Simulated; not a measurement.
AlI$_{3}$, charge -1, doublet, at a GFN2-xTB geometry (such geometries of metal compounds can be far from the true shape) (a state made from the parent by changing its charge; the spin is typed, not shown lowest) (all electrons, no relativity) (a gas-phase anion, which may not be bound at this level); HF/STO-3G.

A correct input:

Here is a job for the program.
Input:
```yaml
crystal:
  periodic: [false, false, false]
  atoms:
    - {symbol: Al, position_ang: [-0.00005548, -0.01804802, 0.00950175]}
    - {symbol: I, position_ang: [-2.21432464, -1.52782833, -0.06927200]}
    - {symbol: I, position_ang: [0.00722505, 2.35047760, -1.23745696]}
    - {symbol: I, position_ang: [2.20711320, -0.81822240, 1.30439834]}
basis:
  gaussian:
    orbitals: STO-3G
hamiltonian:
  xc: hf
total_charge: -1
magnetization: {spin_polarized: true, initial_magnetization: 1}
```

It converges to -20791.18982 Eh.

Edit:
```diff
 total_charge: -1
-magnetization: {spin_polarized: true, initial_magnetization: 1}
+magnetization: {spin_polarized: true, initial_magnetization: 3}
```

Task: What happens when this is run?

Result: 3 unpaired electrons were typed, another state of the same parity. The run ends without an error, but with the wrong result: -20790.95542 Eh against -20791.18982 Eh for the correct input (147.1 kcal/mol). Signs: <S^2> 3.75 in place of 0.75.

Edit:
Input:
```diff
   gaussian:
-    orbitals: STO-3G
+  orbitals: STO-3G
 hamiltonian:
```

Task: What happens when this is run?

Result: The block under gaussian lost its indent. The program stops before any SCF cycle: `Error: YAML parse error: error: line 9 column 11: 'gaussian:' is empty; name the basis at 'orbitals', or remove the key`.

Edit:
```diff
 crystal:
-  periodic: [false, false, false]
+  periodic: [true, true, true]
   atoms:
```

Task: Predict the outcome of the edited job.

Result: periodic was left true beside a Gaussian basis. The program stops before any SCF cycle: `Error: YAML parse error: error: line 2 column 3: crystal: missing field 'lattice' (a structure is typed as 'lattice' and 'atoms', a molecule's as 'atoms' in Å alone, or read from a run's directory, 'checkpoint')`.

Edit:
```diff
   xc: hf
-total_charge: -1
 magnetization: {spin_polarized: true, initial_magnetization: 1}
```

Task: What happens when this is run?

Result: The charge was typed as 0. The program stops before any SCF cycle: `Error: a molecule whose nuclei and cores have a total charge of 172 cannot have a net charge of 0 together with 1 unpaired electrons`.
